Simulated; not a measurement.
A set of 12 reactions (redistribution), with CCSD(T)/CBS values in kJ/mol:

```tsv
reaction	ΔE
`[SiH3][SiH2][GeH2][GeH2][SiH2][GeH3]` + `[SiH3][SiH2]Cl` → `[SiH3][SiH2][GeH2][GeH2][SiH2][SiH3]` + `Cl[SiH2][GeH3]`	0.8
`CS[SiH](O)S` + `ClBCl` → `CS[SiH2]S` + `OB(Cl)Cl`	-25.9
`[SiH3][O][In]([Cl])[Cl]` + `CN[SiH2]C=O` → `C[NH][In]([Cl])[Cl]` + `O=C[SiH2]O[SiH3]`	-35.8
`O[SiH2]BO[SiH3]` + `O[SiH](F)N[SiH3]` → `[SiH3]BO[SiH3]` + `O[SiH2]N[SiH](O)F`	-31.7
`BN=CO` + `N[Si@H](F)C[Si@@H](N)F` → `O/C=N/BF` + `N[SiH2]C[SiH](N)F`	33.6
`O[SiH]1[CH2][AlH]1` + `[O]=[Nb]([OH])([Cl])[Cl]` → `Cl[SiH]1[CH2][AlH]1` + `[O]=[Nb]([OH])([OH])[Cl]`	10.7
`N#C[SiH2]CF` + `BO[SiH2]F` → `FC[SiH2][SiH2]F` + `BOC#N`	261.4
`BC[SiH](C)Cl` + `NBCBr` → `BC[SiH](N)Cl` + `CBCBr`	78.0
`[CH3][AlH][O][SiH2][GaH2]` + `B/C=C/O[SiH3]` → `B/C=C\O[SiH2][GaH2]` + `[CH3][AlH][O][SiH3]`	10.0
`F[Si](F)(F)I` + `ClB(Cl)[SeH]` → `F[Si](F)(F)[SeH]` + `ClB(Cl)I`	26.7
`[SiH3][SiH2][GeH2][GeH2][SiH2][GeH3]` + `[GeH3][SiH2][GeH3]` → `[SiH3][SiH2][GeH2][SiH2][GeH3]` + `[GeH3][SiH2][GeH2][GeH3]`	1.8
`N=[C](N)[GeH3]` + `F[C@H]1O[Si@H]1[SiH3]` → `F[C@H]1O[Si@H]1[GeH3]` + `N=C(N)[SiH3]`	-22.7
```

Program: an electronic-structure code. Geometries: PBE0-D4/def2-TZVP. ΔE: electronic, gas phase. CCSD(T)/CBS adds triple-zeta CCSD(T) − MP2 to the extrapolated MP2 energy (def2 sets, frozen cores). This one scheme is used for every species. Double bonds are as drawn, so ΔE can hold a change between cis and trans. Functionals use def2-TZVPP. B3LYP here is the variant with VWN-RPA as its local correlation; programs differ in this. Elements past krypton have def2 core potentials. For Br, Ga, Ge, I, In, Nb, Se outer-core shells are correlated without core-valence functions, which leaves a few kJ/mol of doubt a bond. Scalar relativity is left out up to krypton. Each species was taken in one conformer, which may not be the lowest. Close contacts that the SMILES don't draw, and that count in the energies: Br···B 2.47 Å in `CBCBr`.

Q: Give the mean, mean absolute and largest difference (level minus CCSD(T)/CBS, kJ/mol) for: PBE-D4, r2SCAN-D4, PBE0-D4, ωB97M-V, B2PLYP, B3LYP, MP2/def2-TZVPP, SCS-MP2/def2-TZVPP, CCSD(T)/def2-TZVPP, HF/def2-QZVPP, MP2/def2-QZVPP, SCS-MP2/def2-QZVPP, HF/CBS(def2), CCSD/CBS(def2). (Best estimate.)

A: Computed: 
```json
{"level": "PBE-D4", "mean": "-4.9", "mean absolute": "6.8", "largest": "-48.1"}
{"level": "r2SCAN-D4", "mean": "-2.1", "mean absolute": "3.0", "largest": "-21.1"}
{"level": "PBE0-D4", "mean": "-3.9", "mean absolute": "5.4", "largest": "-35.6"}
{"level": "ωB97M-V", "mean": "-1.3", "mean absolute": "2.0", "largest": "-4.5"}
{"level": "B2PLYP", "mean": "-0.4", "mean absolute": "1.7", "largest": "-4.3"}
{"level": "B3LYP", "mean": "-1.7", "mean absolute": "3.4", "largest": "-16.4"}
{"level": "MP2/def2-TZVPP", "mean": "1.0", "mean absolute": "2.5", "largest": "10.5"}
{"level": "SCS-MP2/def2-TZVPP", "mean": "1.0", "mean absolute": "2.3", "largest": "10.4"}
{"level": "CCSD(T)/def2-TZVPP", "mean": "-0.6", "mean absolute": "1.6", "largest": "-4.6"}
{"level": "HF/def2-QZVPP", "mean": "0.7", "mean absolute": "3.5", "largest": "13.3"}
{"level": "MP2/def2-QZVPP", "mean": "1.5", "mean absolute": "2.3", "largest": "13.0"}
{"level": "SCS-MP2/def2-QZVPP", "mean": "1.5", "mean absolute": "2.2", "largest": "13.1"}
{"level": "HF/CBS(def2)", "mean": "0.8", "mean absolute": "3.5", "largest": "13.6"}
{"level": "CCSD/CBS(def2)", "mean": "0.1", "mean absolute": "0.7", "largest": "2.9"}
```

The largest T1 diagnostic in the set is 0.022, for `[O]=[Nb]([OH])([OH])[Cl]` (customary mark 0.02).

CCSD(T)/CBS is a level of theory with its own doubt, and the functionals carry their triple-zeta basis error, so these figures describe this set and don't rank the functionals.

Wall times of runs on species here (4 to 20 atoms): PBE-D4/def2-TZVPP single point (47 runs), 1 to 33 s each on 2 to 6 threads, plus one NVIDIA H100 GPU for 9 of the runs; r2SCAN-D4/def2-TZVPP single point (47 runs), 1.9 to 55 s each on 2 to 6 threads, plus one NVIDIA H100 GPU for 9 of the runs; B97M-V/def2-TZVPP single point (33 runs), 2.6 to 17 s each on 2 to 6 threads, plus one NVIDIA H100 GPU for 6 of the runs; wB97M-V/def2-TZVPP single point (47 runs), 3.8 to 34 s each on 2 to 6 threads, plus one NVIDIA H100 GPU for 9 of the runs; PBE0-D4/def2-TZVP relaxation (47 runs), 8 s to 2.7 min each on 2 to 6 threads, plus one NVIDIA H100 GPU for 9 of the runs; PBE0-D4/def2-TZVP vibrational analysis (30 runs), 13 s to 5.2 min each on 2 to 4 threads, plus one NVIDIA H100 GPU for 3 of the runs. They ran on various AMD EPYC, Arm Neoverse and Intel Xeon processors (where recorded). Some hosts and some GPUs were shared with other jobs. The program was a development build.
